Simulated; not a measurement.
Reactions of C5H8 (`C#CCCC`).

Computed with an electronic-structure code on PBE0-D4/def2-TZVP structures; ΔE is electronic, products minus reactants. CCSD(T)/CBS is the MP2 limit (def2-TZVPP, def2-QZVPP) plus CCSD(T) − MP2 in def2-TZVPP, frozen cores. This one scheme is used for every species. For Se outer-core shells are correlated without core-valence functions, which leaves a few kJ/mol of doubt a bond. Scalar relativity is left out up to krypton. One conformer a species, not always the lowest.

Order these by ΔE at CCSD(T)/CBS, lowest first. (Estimate.)
A. `C#CCCC` + H₂Se → `C#CC[SeH]` + ethane
B. `C#CCCC` + `N#CC[SeH]` → `C[Se]CC#N` + `C#CCC`
C. `C#CCCC` + `C=CC(=O)O` → `C#CCOC(=O)C=C` + ethane
D. `C#CCCC` + `[NH2][AlH][OH]` → `C[CH2][Al]([NH2])[OH]` + `C#CC`
E. `C#CCCC` + `CCOC` → `CCCCOC` + `C#CC`
F. `C#CCCC` + `NCN` → `C#CNCN` + propane
G. `C#CCCC` + `CCCO` → `CCCOC` + `C#CCC`
H. `C#CCCC` + H₂ → `C#CCC` + CH₄

H (-15.9 kcal/mol), D (-6.1 kcal/mol), B (-2.7 kcal/mol), E (+0.1 kcal/mol), A (+3.8 kcal/mol), F (+7.4 kcal/mol), G (+9.7 kcal/mol), C (+12.6 kcal/mol).

Largest T1 diagnostic: 0.015, for `C=CC(=O)O`.

Wall times of runs on species here: PBE0-D4/def2-TZVP vibrational analysis (17 runs), 0.15 s to 5.2 min each. They ran on 2 to 4 threads of various AMD EPYC and Arm Neoverse processors (where recorded). Some shared hosts; development build.
